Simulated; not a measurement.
CFNSi, SMILES `[C-]#[N+][Si]F` (charge 0, multiplicity 3).

Cartesian coordinates (Å):
```xyz
4

C     -1.9397    -0.1290     0.1877
N     -0.7923     0.1098     0.0331
Si     0.8193     0.5789    -0.2198
F      1.9127    -0.5598    -0.0009
```
Charge 0, spin multiplicity 3.

### Question
Give the CASSCF energy and the corrected energy for frozen-core SC-NEVPT2@CASSCF(2e,2o)/cc-pVTZ // PBE0-D3(BJ)/def2-TZVP.

### Answer

```yaml
CASSCF energy: -480.7369 Ha
corrected_energy: -481.3700 Ha
```
